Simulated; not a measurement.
Reactions of `[F][GeH]([F])[Cl]`.

Program: an electronic-structure code. Geometries: PBE0-D4/def2-TZVP. ΔE: electronic, gas phase. CCSD(T)/CBS is the MP2 limit (def2-TZVPP, def2-QZVPP) plus CCSD(T) − MP2 in def2-TZVPP, frozen cores. This one scheme is used for every species, atoms too. Open shells (•) are unrestricted, without spin–orbit coupling. Spin–orbit coupling would lower the free atoms: a little for Cl. Bonds to Br, Ge are less sure, by a few kJ/mol each and by 10 to 20 or more in all where they break to atoms, as the def2 sets lack core-valence functions. Scalar relativity is left out up to krypton. Each species was taken in one conformer, which may not be the lowest.

(1) Order these by ΔE at CCSD(T)/CBS, lowest first. (Estimate.)
A. `[F][GeH]([F])[Cl]` → `[F][Ge]([F])[Cl]`• + H•
B. `[F][GeH]([F])[Cl]` + Cl• → `[F][Ge]([F])[Cl]`• + HCl
C. `[F][GeH]([F])[Cl]` + `O=C=NCF` → `O=C=[N][GeH]([F])[Cl]` + difluoromethane
D. `[F][GeH]([F])[Cl]` + NH₃ → `[NH2][GeH]([F])[Cl]` + H–F
E. `[F][GeH]([F])[Cl]` → Cl• + `[F][GeH][F]`•
F. `[F][GeH]([F])[Cl]` + HBr → `[F][GeH]([Cl])[Br]` + H–F
G. `[F][GeH]([F])[Cl]` + silanol → `[F][GeH]([Cl])[O][SiH3]` + H–F

Largest T1 diagnostic: 0.015, for `O=C=NCF`.

## Answers

(1) B (-0.67 eV), F (-0.17 eV), G (+0.01 eV), C (+0.15 eV), D (+0.38 eV), A (+4.00 eV), E (+4.48 eV).

Wall times of runs on species here (2 to 9 atoms): PBE0-D4/def2-TZVPP single point (14 runs), 0.15 to 7 s each; PBE0-D4/def2-TZVP vibrational analysis (14 runs), 1.2 s to 4.4 min each. They ran on 2 to 4 threads of various AMD EPYC and Arm Neoverse processors (where recorded). Some hosts were shared, so the times are rough. The program was a development build.
